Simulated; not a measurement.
Values are calculated unless marked as measured or tabulated.
Isoelectronic series with 10 electrons, each ion in its NIST ground configuration. Code: a radial shooting solver on a logarithmic mesh with Libxc functionals. Model: scalar-relativistic Kohn-Sham, r2SCAN, spin-polarised, spherical densities, finite nucleus; meta-GGA in the generalised Kohn-Sham scheme; Fermi nuclear charge, rms radius of each element as measured or else 0.836 A^(1/3) + 0.57 fm. Total energies (hartree) and mean radii <r> (bohr):

In39+: configuration [Ne]; E (hartree) -4515.04839; 2p 0.1095; 2s 0.1259
La47+: configuration [Ne]; E (hartree) -6254.6483; 2p 0.09209; 2s 0.1053
Tb55+: configuration [Ne]; E (hartree) -8317.6445; 2p 0.07916; 2s 0.08985
Ta63+: configuration [Ne]; E (hartree) -10730.7555; 2p 0.06915; 2s 0.07766
Tl71+: configuration [Ne]; E (hartree) -13529.3405; 2p 0.06115; 2s 0.06772
Ac79+: configuration [Ne]; E (hartree) -16760.2198; 2p 0.05459; 2s 0.05936
Bk87+: configuration [Ne]; E (hartree) -20487.8299; 2p 0.04910; 2s 0.05216
Db95+: configuration [Ne]; E (hartree) -24802.3578; 2p 0.04442; 2s 0.04580

Cost: 8 timed runs behind this took 0.05 to 0.06 s of wall time each (median 0.06 s), on one thread (processor not recorded).
